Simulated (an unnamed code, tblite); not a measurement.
Species of one formula, C₁₂H₂₀AgN₂O₂ (doublet), each relaxed with PBE-D4/def2-SVP in the unnamed code.

In the def2 sets Ag takes a core potential; there is no spin–orbit coupling. The xTB rows come from tblite. Correlated methods freeze 16 core orbitals; core or outer-core shells of Ag are correlated, in sets that lack core-valence functions. Single mean-field runs in def2-TZVP are fitted with def2-universal-jkfit.

Run but left out: HF/def2-SVP, MP2/def2-SVP (A: ⟨S²⟩ 1.06, where a pure state has 0.75).

Other spin states weren't relaxed.

A: Ag(tmeda)(cat) (C12H20AgN2O2)

B: cis-Ag(acnacMe)2 (C12H20AgN2O2)

Question: Estimate their order by electronic energy at ωB97X-V/def2-TZVP, counted from the lowest.

Answer: A (0.00) < B (0.81), in eV.

Question: Do the other levels pick the same lowest one?

Answer: Not PBE-D4/def2-TZVP. Energies above each level's lowest (eV):

| level | A | B |
| --- | --- | --- |
| GFN1-xTB | 0.00 | 0.16 |
| GFN2-xTB | 0.00 | 0.39 |
| PBE-D4/def2-SVP | 0.00 | 0.12 |
| PBE-D4/def2-TZVP | 0.03 | 0.00 |
| r2SCAN-D4/def2-TZVP | 0.00 | 0.04 |
| PBE0-D4/def2-SVP | 0.00 | 0.65 |
| PBE0-D4/def2-TZVP | 0.00 | 0.50 |
| ωB97X-V/def2-TZVP | 0.00 | 0.81 |
| RPA@PBE/def2-SVP | 0.00 | 0.65 |
Point groups (tolerance 0.1 Å): A not assigned, B C2v. From def2-SVP to def2-TZVP the PBE0 values move by up to 0.15 eV, so results in the small set are rough.

The unnamed code was a development build.
